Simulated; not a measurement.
A set of 12 reactions (substitution), with CCSD(T)/CBS values in kJ/mol:

| reaction | ΔE |
| --- | --- |
| `CC(C)(O)Cl` + `C=C1N[SiH2]1` → `C=C1[SiH2]N1C` + `CC(O)Cl` | 37.4 |
| `BC(O)CO` + `BO` → `BOC(B)O` + CH₃OH | 70.3 |
| `N=[C]([InH2])[GaH][F]` + NH₃ → `N=[C](N)[InH2]` + `[F][GaH2]` | -3.2 |
| `BC(O)CO` + `[OH][SnH3]` → `OC[O][SnH3]` + `BCO` | 43.2 |
| `NC1([SiH3])CO1` + H₂S → `[SiH3]C1(S)CO1` + NH₃ | -0.4 |
| `C[NH][Ge]([F])([F])[F]` + `[OH][In]([F])[Br]` → `C[O][In]([F])[Br]` + `[NH2][Ge]([F])([F])[F]` | 22.0 |
| `CNC(=N)Br` + HI → `N=C(Br)I` + CH₃NH₂ | 63.5 |
| `BC[SiH2][SiH3]` + HBr → `BCBr` + `[SiH3][SiH3]` | 53.1 |
| `[SiH3]CCCCl` + `[SiH3][TeH]` → `[SiH3][Te]CCl` + `CC[SiH3]` | 16.2 |
| `CN(BF)CF` + `CC(O)F` → `CC(F)OCF` + `CNBF` | 9.4 |
| `[SiH3][SiH2]C[SeH]` + `N=CO` → `N=COC[SeH]` + `[SiH3][SiH3]` | 99.9 |
| `FC(F)C(F)(F)C(F)C(F)(F)F` + HCl → `FC(Cl)C(F)(F)F` + `FC(F)C(F)F` | 18.8 |

Computed with an electronic-structure code on PBE0-D4/def2-TZVP structures; ΔE is electronic, products minus reactants. CCSD(T)/CBS is the MP2 limit (def2-TZVPP, def2-QZVPP) plus CCSD(T) − MP2 in def2-TZVPP, frozen cores. This one scheme is used for every species. Functionals use def2-TZVPP. B3LYP here is the variant with VWN-RPA as its local correlation; programs differ in this. def2 core potentials past Kr. For Br, Ga, Ge, I, In, Se, Sn, Te outer-core shells are correlated without core-valence functions, which leaves a few kJ/mol of doubt a bond. Scalar relativity is left out up to krypton. One conformer a species, not always the lowest. Close contacts that the SMILES don't draw, and that count in the energies: O···B 1.68 Å in `BC(O)CO`; B···O 1.72 Å in `BOC(B)O`; In···N 2.54 Å in `N=[C]([InH2])[GaH][F]`; O···B 1.68 Å in `BCO`.

**Question.** Give the mean, mean absolute and largest difference (level minus CCSD(T)/CBS, kJ/mol) for: PBE-D4, r2SCAN-D4, PBE0-D4, B3LYP-D4, ωB97M-V, B2PLYP, PBE0, B3LYP, SCS-MP2/def2-TZVPP, CCSD/def2-TZVPP, CCSD(T)/def2-TZVPP, MP2/def2-QZVPP, HF/CBS(def2), MP2/CBS(def2). (An estimate is asked.)

**Answer.** The program gave:
```json
{"level": "PBE-D4", "mean": "-4.3", "mean absolute": "5.7", "largest": "-18.2"}
{"level": "r2SCAN-D4", "mean": "-1.6", "mean absolute": "5.3", "largest": "-17.5"}
{"level": "PBE0-D4", "mean": "-1.5", "mean absolute": "5.2", "largest": "-20.2"}
{"level": "B3LYP-D4", "mean": "-4.3", "mean absolute": "6.5", "largest": "-16.7"}
{"level": "ωB97M-V", "mean": "0.3", "mean absolute": "4.4", "largest": "-15.0"}
{"level": "B2PLYP", "mean": "-4.0", "mean absolute": "6.1", "largest": "-13.5"}
{"level": "PBE0", "mean": "-2.9", "mean absolute": "6.9", "largest": "-21.9"}
{"level": "B3LYP", "mean": "-6.6", "mean absolute": "9.6", "largest": "-19.7"}
{"level": "SCS-MP2/def2-TZVPP", "mean": "-1.9", "mean absolute": "2.3", "largest": "-5.3"}
{"level": "CCSD/def2-TZVPP", "mean": "0.3", "mean absolute": "3.9", "largest": "7.6"}
{"level": "CCSD(T)/def2-TZVPP", "mean": "0.0", "mean absolute": "2.9", "largest": "-5.5"}
{"level": "MP2/def2-QZVPP", "mean": "0.3", "mean absolute": "2.8", "largest": "6.2"}
{"level": "HF/CBS(def2)", "mean": "-5.2", "mean absolute": "13.7", "largest": "-28.2"}
{"level": "MP2/CBS(def2)", "mean": "0.5", "mean absolute": "3.6", "largest": "8.7"}
```

The largest T1 diagnostic in the set is 0.016, for `N=[C]([InH2])[GaH][F]` (customary mark 0.02).

CCSD(T)/CBS is a level of theory with its own doubt, and the functionals carry their triple-zeta basis error, so these figures describe this set and don't rank the functionals.

Wall times of runs on species here (2 to 14 atoms): PBE-D4/def2-TZVPP single point (45 runs), 0.2 to 11 s each on 2 to 4 threads, plus one NVIDIA H100 GPU for one of the runs; B3LYP-D4/def2-TZVPP single point (45 runs), 0.25 to 9.6 s each on 2 to 4 threads, plus one NVIDIA H100 GPU for one of the runs; B97M-V/def2-TZVPP single point (42 runs), 0.55 to 19 s each on 2 to 4 threads, plus one NVIDIA H100 GPU for one of the runs; CCSD(T)/def2-QZVPP single point (11 runs), 0.95 s to 9.2 min each on 2 to 4 threads, plus one NVIDIA H100 GPU for 2 of the runs; PBE0-D4/def2-TZVP relaxation (45 runs), 0.6 s to 3.9 min each on 2 to 4 threads, plus one NVIDIA H100 GPU for one of the runs; PBE0-D4/def2-TZVP vibrational analysis (42 runs), 1.5 s to 3.9 min each on 2 to 4 threads, plus one NVIDIA H100 GPU for one of the runs. They ran on various AMD EPYC, Arm Neoverse and Intel Xeon processors (where recorded). Some hosts and some GPUs were shared with other jobs. The program was a development build.
